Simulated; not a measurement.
The numbers below are computed, except where a source is named.
Species: Pb. Configuration: [Xe] 4f14 5d10 6s1 6p2 7p1 (not the ground configuration).

Code: a radial shooting solver on a logarithmic mesh with Libxc functionals. Model: Dirac Kohn-Sham, RPBE, spin-unpolarised, spherical densities, finite nucleus; open shells fill j = l - 1/2 first; Fermi nuclear charge, rms radius 5.5012 fm.

Energy parts (eV):
| part | energy |
|---|---|
| total | -569338.43 |
| kinetic | 662035.92 |
| electron-nucleus | -1440006.73 |
| Hartree | 219259.41 |
| exchange-correlation | -10627.03 |

Orbitals (lengths in bohr, moments of r in powers of bohr):
| orbital | occ. | eigenvalue (eV) | <r> | <1/r> | <r^4> |
|---|---|---|---|---|---|
| 1s1/2 | 2 | -87925.26 | 0.01606 | 101.3 | 3.540e-07 |
| 2s1/2 | 2 | -15718.19 | 0.06692 | 25.04 | 0.00005072 |
| 2p1/2 | 2 | -15100.54 | 0.05488 | 25.01 | 0.00002988 |
| 2p3/2 | 4 | -12911.43 | 0.06380 | 19.96 | 0.00004821 |
| 3s1/2 | 2 | -3776.673 | 0.1740 | 9.185 | 0.001831 |
| 3p1/2 | 2 | -3496.563 | 0.1644 | 9.099 | 0.001585 |
| 3p3/2 | 4 | -3008.132 | 0.1807 | 7.780 | 0.002253 |
| 3d3/2 | 4 | -2545.657 | 0.1570 | 7.680 | 0.001477 |
| 3d5/2 | 6 | -2441.702 | 0.1619 | 7.387 | 0.001640 |
| 4s1/2 | 2 | -858.9661 | 0.3842 | 3.901 | 0.04010 |
| 4p1/2 | 2 | -737.4503 | 0.3853 | 3.792 | 0.04228 |
| 4p3/2 | 4 | -617.9178 | 0.4198 | 3.336 | 0.05917 |
| 4d3/2 | 4 | -419.4876 | 0.4245 | 3.139 | 0.06832 |
| 4d5/2 | 6 | -397.1721 | 0.4356 | 3.036 | 0.07550 |
| 5s1/2 | 2 | -148.6860 | 0.8548 | 1.618 | 0.9649 |
| 4f5/2 | 6 | -140.3488 | 0.4508 | 2.696 | 0.1160 |
| 4f7/2 | 8 | -135.3178 | 0.4571 | 2.656 | 0.1227 |
| 5p1/2 | 2 | -107.2317 | 0.9131 | 1.495 | 1.310 |
| 5p3/2 | 4 | -84.9341 | 1.005 | 1.328 | 1.934 |
| 5d3/2 | 4 | -27.7194 | 1.270 | 1.036 | 6.013 |
| 5d5/2 | 6 | -25.1159 | 1.317 | 0.9965 | 7.036 |
| 6s1/2 | 1 | -16.2016 | 2.239 | 0.5739 | 49.15 |
| 6p1/2 | 2 | -8.1793 | 2.767 | 0.4601 | 126.7 |
| 6p3/2 | 0 | -6.3130 | 3.139 | 0.4020 | 215.0 |
| 7s1/2 | 0 | -2.1375 | 7.058 | 0.1754 | 4747 |
| 7p1/2 | 1 | -1.1928 | 9.135 | 0.1328 | 12690 |
| 7p3/2 | 0 | -1.0532 | 9.736 | 0.1254 | 16240 |
| 6d3/2 | 0 | -0.7869 | 8.609 | 0.1431 | 12650 |
| 6d5/2 | 0 | -0.7649 | 8.794 | 0.1392 | 13510 |

The highest occupied level is 7p1/2 at -1.193 eV. The configuration is held as typed, so some empty levels lie below it. The electron density at the nucleus is 2.738e+06 e/bohr^3. Summed over all electrons, <r^2> = 151.6 bohr^2, which gives a Langevin (diamagnetic) susceptibility term of -120 x 10^-6 cm^3/mol. The density falls to 0.001 e/bohr^3 at r = 4.35 bohr.

Run on one thread of a shared host, so times are rough (Arm Neoverse V2): 0.2 s of CPU time, 0.2 s wall, 16 iterations on 2440 mesh points.
